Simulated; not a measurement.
A nudged elastic band was laid between two geometries of C₂H₆B₂O (11 atoms, charge 0, multiplicity 1).

Theory: UKS BLYP-D4/6-31G.

- movable images: 5
- climbing image: yes
- spring: 5.0 eV/Å²
- optimiser: quadratic models (default)
- start path: through a guess of the saddle point
- force threshold: 0.05 eV/Å
- iteration limit: 60
- end points: relaxed

First end point:

```xyz
11
Properties=species:S:1:pos:R:3
C -1.193 0.382 0.762
C 0.172 -0.206 0.353
B 1.327 0.586 -0.419
O 1.739 -0.504 -1.286
B 0.448 -1.082 -0.955
H -1.088 1.112 1.583
H -1.886 -0.407 1.104
H -1.677 0.903 -0.081
H 0.651 -0.732 1.206
H 1.714 1.707 -0.556
H -0.141 -1.815 -1.690
```

Last end point:

```xyz
11
Properties=species:S:1:pos:R:3
C -1.271 0.513 0.616
C 0.124 0.047 0.353
B 1.295 0.868 -0.273
O 1.176 -0.011 -1.354
B 0.547 -1.340 -0.330
H -1.300 1.383 1.295
H -1.917 -0.298 0.989
H -1.717 0.856 -0.342
H 1.482 -1.955 0.105
H 1.969 1.840 -0.148
H -0.324 -1.959 -0.891
```

(1) What changes between the two ends?

(2) What energy profile does the band end with?

(3) What is the geometry of the highest image?

The band took 16 iterations and roughly 5 core-minutes.

Answers

(1) Bonds broken: C2–H9. Bonds formed: B5–H9.

(2) The run converged. The highest image is number 3 of 0 to 6, 2.08 eV above the first end and 0.05 eV above the last; the last end lies 2.04 eV above the first. Beside the main top the profile has a ripple of under 15 meV (maxima at images 3, 5), which may be a very shallow well or noise. Neighbouring images differ by up to 1.2 eV, so the band resolves the path poorly. A vibrational analysis at the climbing image gives one clearly imaginary mode, 425i cm⁻¹: a first-order saddle point. The orbitals stay closed-shell, which can raise the energy where a bond breaks towards radicals; this wasn't checked here. Limits of this set-up: no polarisation functions.

| image | path coordinate (Å) | energy (eV) | C2–H9 (Å) | B5–H9 (Å) |
| --- | --- | --- | --- | --- |
| 0 | 0.00 | 0.00 | 1.11 | 2.20 |
| 1 | 0.57 | 0.19 | 1.12 | 1.96 |
| 2 | 1.15 | 1.42 | 1.40 | 1.51 |
| 3 | 1.72 | 2.08 | 1.98 | 1.27 |
| 4 | 2.41 | 2.04 | 2.35 | 1.22 |
| 5 | 3.10 | 2.05 | 2.39 | 1.21 |
| 6 | 3.79 | 2.04 | 2.43 | 1.20 |

(3) 
```xyz
11
Properties=species:S:1:pos:R:3
C -1.280 0.491 0.739
C -0.076 0.088 -0.008
B 1.319 0.786 -0.529
O 1.843 -0.345 -1.107
B 0.523 -1.201 -0.584
H -1.061 1.127 1.617
H -1.944 -0.341 1.021
H -1.848 1.155 0.047
H 0.725 -1.620 0.600
H 1.775 1.892 -0.509
H 0.089 -2.089 -1.265
```

Run time: 5.2 min on 1 thread of Arm Neoverse V1 (shared host), peak memory 0.14 GiB.
